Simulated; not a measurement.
C2H8OSi (SMILES OCC[SiH3]) moved off its minimum; all values from the program, cores frozen in correlated methods.
(charge 0, multiplicity 1)
```xyz
12

O      2.2194    -0.8791     0.2662
C      0.8156    -0.6150     0.5138
C      0.2271     0.3143    -0.4275
Si    -1.6028     0.5737    -0.1678
H      2.7442    -0.0344     0.1831
H      0.3058    -1.5648     0.5357
H      0.7148    -0.2208     1.5458
H      0.3082    -0.0301    -1.4380
H      0.6456     1.2645    -0.5144
H     -1.7045     1.0994     1.0673
H     -2.1002     1.4263    -1.2395
H     -2.3411    -0.7268    -0.1804
```

```tsv
level	largest force (eV/Å)	on atom	rms difference from CCSD(T)/cc-pV(T+d)Z (eV/Å)	dipole (D)
HF/def2-TZVPP	3.44	C2	0.355	1.91
PBE/def2-TZVPP	3.60	H10	0.181	1.61
r2SCAN/def2-TZVPP	3.44	H10	0.081	1.67
B3LYP/def2-TZVPP	3.36	H10	0.064	1.72
wB97M-V/def2-TZVPP	3.32	H10	0.065	1.74
MP2/cc-pV(T+d)Z	3.36	H10	0.051	1.70
CCSD(T)/cc-pV(T+d)Z	3.41	H10	0.000	1.67
```

The differences count from one level among others, with limits of its own. Forces at CCSD(T)/cc-pV(T+d)Z (eV/Å):

```tsv
atom	Fx	Fy	Fz
O1	0.482	0.665	-0.167
C2	2.119	0.134	2.026
C3	-2.000	-0.372	-1.653
Si4	0.225	-1.746	-2.335
H5	-1.337	-1.229	0.240
H6	0.050	-0.518	-0.307
H7	0.015	-0.074	-0.230
H8	0.177	-0.727	-0.839
H9	1.117	1.829	0.554
H10	-0.650	1.512	2.990
H11	-0.289	0.360	-0.212
H12	0.090	0.165	-0.068
```
